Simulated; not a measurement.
The gradient vanishes at this geometry of [ZrF4]+ (point group C2v).

```xyz
5

Zr     0.0369     0.2925    -0.0103
F      1.2289     1.1152    -1.1533
F      0.5454    -1.5023     0.7587
F     -0.9096    -1.3671    -0.6601
F     -0.9016     1.4617     1.0650
```
Charge +1, spin multiplicity 2.

Question: Is this stationary point a minimum or a saddle point for r2SCAN/def2-TZVP with def2 ECPs, unrestricted? Give the evidence from the Hessian.

Answer: Minimum. Modes (cm⁻¹): 56, 118, 128, 171, 291, 368, 587, 754, 768. No other multiplicity that converged ends lower. At this point <S²> = 0.76.  Spin–orbit coupling is left out, which matters for heavy atoms.
